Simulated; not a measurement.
`B[Se]C` + `C=O` → `B[Se]C=O` + CH₄ at 400 K and 1 bar (formal exchange of groups at the Se–C bond).

Computed with an electronic-structure code on PBE0-D4/def2-TZVP structures; ΔE is electronic, products minus reactants. CCSD(T)/CBS is the MP2 limit (def2-TZVPP, def2-QZVPP) plus CCSD(T) − MP2 in def2-TZVPP, frozen cores. This one scheme is used for every species. For Se outer-core shells are correlated without core-valence functions, which leaves a few kJ/mol of doubt a bond. Scalar relativity is left out up to krypton. One conformer a species, not always the lowest.

| species | CCSD(T)/CBS energy (Eh) | H − E (kJ/mol) | S (J/(mol·K)) |
| --- | --- | --- | --- |
| `B[Se]C` | -2466.56684 | 177.7 | 325.4 |
| `C=O` | -114.39408 | 83.9 | 229.4 |
| `B[Se]C=O` | -2540.51661 | 130.3 | 334.7 |
| CH₄ | -40.46206 | 131.3 | 197.2 |

H − E and S are ideal-gas, rigid-rotor, harmonic terms from PBE0-D4/def2-TZVP, for one conformer and one mirror image of each species. 1 Eh = 2625.50 kJ/mol, R = 8.31446 J/(mol·K).

Question: By hand: ΔE, ΔH, ΔS and ΔG.

Answer: ΔE = (-2540.51661) + (-40.46206) − (-2466.56684) − (-114.39408) = -0.01775 Eh = -46.6 kJ/mol. Δ(H − E) = 130.3 + 131.3 − 177.7 − 83.9 = 0.0, so ΔH = -46.6 kJ/mol. ΔS = 334.7 + 197.2 − 325.4 − 229.4 = -22.9 J/(mol·K). ΔG = -46.6 − 400 × (-22.9)/1000 = -37.4 kJ/mol.

Question: By hand: the equilibrium constant, and the temperature at which ΔG would vanish if ΔH and ΔS stayed fixed.

Answer: log₁₀ K = −ΔG/(RT ln 10) = 4.9. ΔG = 0 at ΔH/ΔS = 2035 K.

ΔH outweighs TΔS. A doubt of 5 kJ/mol in ΔE shifts log₁₀ K by 0.7 here. Other conformers and mirror images would add mixing entropy, several J/(mol·K) or more a flexible species. These are equilibria of isolated gas molecules and say nothing of rates. Largest T1 diagnostic: 0.016 (customary marks: 0.02 for closed shells, 0.045 for open ones).

Wall-clock times of runs on species here (4 to 8 atoms): PBE0-D4/def2-TZVPP single point (4 runs), 0.25 to 4.1 s each on 2 threads; CCSD(T)/def2-QZVPP single point (3 runs), 4.8 to 18 s each on 2 threads, plus one NVIDIA H100 GPU for one of the runs; MP2/def2-QZVPP single point, 27 s on 2 threads; PBE0-D4/def2-TZVP vibrational analysis (4 runs), 1.7 s to 3.3 min each on 2 threads. The processor was Arm Neoverse V1 (where recorded). Some hosts and some GPUs were shared with other jobs. The program was a development build.
